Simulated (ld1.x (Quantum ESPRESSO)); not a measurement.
**potassium (K): ultrasoft pseudisation with PBE, scalar-relativistic reference atom.**

ld1.x (Quantum ESPRESSO) 7.5 input, shortened:

```
&input
   title='K', zed=19., rel=1, dft='PBE', iswitch=3,
   config='[Ar] 3d0 4s0 4p0'
 /
 &inputp
   pseudotype=3, tm=.true., lloc=-1, rcloc=3.80,
   nlcc=.true., new_core_ps=.true., rcore=2.00
 /
6
3S  1  0   2.00   0.00  1.95  2.45  0.0
4S  2  0   0.00   0.00  1.95  2.45  0.0
3P  2  1   6.00   0.00  2.25  2.60  0.0
4P  3  1   0.00   0.00  2.25  2.60  0.0
3D  3  2   0.00   0.00  4.00  4.80  0.0
3D  3  2   0.00   0.05  4.00  4.80  0.0
 &test
   configts(1)='3s2 3p6 3d0 4s0 4p0'
 /
```

All-electron outer shells of the reference configuration (PBE, scalar-relativistic, ld1.x):

| shell | level (eV) | outermost node (bohr) | outermost maximum (bohr) |
| --- | --- | --- | --- |
| 2p | -286.28 | – | 0.26 |
| 3s | -41.45 | 0.48 | 1.08 |
| 3p | -24.88 | 0.45 | 1.15 |
| 4s | -6.22 | 1.56 | 3.51 |
| 3d | -3.81 | – | 1.76 |
| 4p | -3.75 | 1.81 | 4.34 |

(1) Does the generator finish with these settings?

Results:

(1) No. ld1.x (Quantum ESPRESSO) 7.5 stopped with "run_pseudo: Errors in PS-KS equation": the pseudo-atom solver did not find the valence states with the expected number of nodes, which is the usual sign of a ghost state. Before that it printed "Warning: n=1, l=0 expected 0 nodes, found 1".

The calculation behind this lasted 0.87 s of wall time on one thread (processor not recorded).
